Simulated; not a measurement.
Reactions of `[CH3][GeH]([CH3])[SH]`.

Calculated with an electronic-structure code (gas phase, PBE0-D4/def2-TZVP geometries, no zero-point term in ΔE). CCSD(T)/CBS is the MP2 limit (def2-TZVPP, def2-QZVPP) plus CCSD(T) − MP2 in def2-TZVPP, frozen cores. This one scheme is used for every species. Functionals use def2-TZVPP. No spin–orbit coupling; open shells (•) take unrestricted orbitals. For Ga, Ge outer-core shells are correlated without core-valence functions, which leaves a few kJ/mol of doubt a bond. Scalar relativity is left out up to krypton. One conformer a species, not always the lowest.

| reaction | CCSD(T)/CBS(def2) (eV) |
| --- | --- |
| `[CH3][GeH]([CH3])[SH]` + H–F → `[CH3][GeH]([F])[SH]` + CH₄ | -0.83 |
| `[CH3][GeH]([CH3])[SH]` → `[CH3][GeH][CH3]`• + `[SH]`• | ? |
| `[CH3][GeH]([CH3])[SH]` + `NC(O)(F)F` → `COC(N)(F)F` + `[CH3][GeH2][SH]` | 0.86 |
| `[CH3][GeH]([CH3])[SH]` → `[CH3]`• + `[CH3][GeH][SH]`• | ? |
| `[CH3][GeH]([CH3])[SH]` + HCl → `[CH3][GeH]([CH3])[Cl]` + H₂S | -0.35 |
| `[CH3][GeH]([CH3])[SH]` + NH₃ → `[CH3][GeH]([NH2])[SH]` + CH₄ | -0.21 |
| `[CH3][GeH]([CH3])[SH]` + SiH₄ → `[CH3][GeH]([SiH3])[SH]` + CH₄ | -0.30 |
| `[CH3][GeH]([CH3])[SH]` → `[CH3][GeH]` + CH₃SH | ? |
| `[CH3][GeH]([CH3])[SH]` + `[OH][Ga]([SH])[Cl]` → `C[O][Ga]([SH])[Cl]` + `[CH3][GeH2][SH]` | 1.01 |
| `[CH3][GeH]([CH3])[SH]` + BH₃ → `[BH2][GeH]([CH3])[CH3]` + H₂S | 0.68 |

Task: Fill in the missing values. (An estimate is asked.)

Result: the program gave: `[CH3][GeH]([CH3])[SH]` → `[CH3][GeH][CH3]`• + `[SH]`•: +3.78 eV; `[CH3][GeH]([CH3])[SH]` → `[CH3]`• + `[CH3][GeH][SH]`•: +3.67 eV; `[CH3][GeH]([CH3])[SH]` → `[CH3][GeH]` + CH₃SH: +2.74 eV.

Largest T1 diagnostic: 0.013, for `C[O][Ga]([SH])[Cl]`.

Wall times of runs on species here (2 to 13 atoms): PBE0-D4/def2-TZVPP single point (24 runs), 0.15 to 3.9 s each; MP2/def2-QZVPP single point (11 runs), 11 to 30 s each. They ran on 2 to 4 threads of various AMD EPYC, Arm Neoverse and Intel Xeon processors (where recorded). Some hosts were shared with other jobs. The program was a development build.
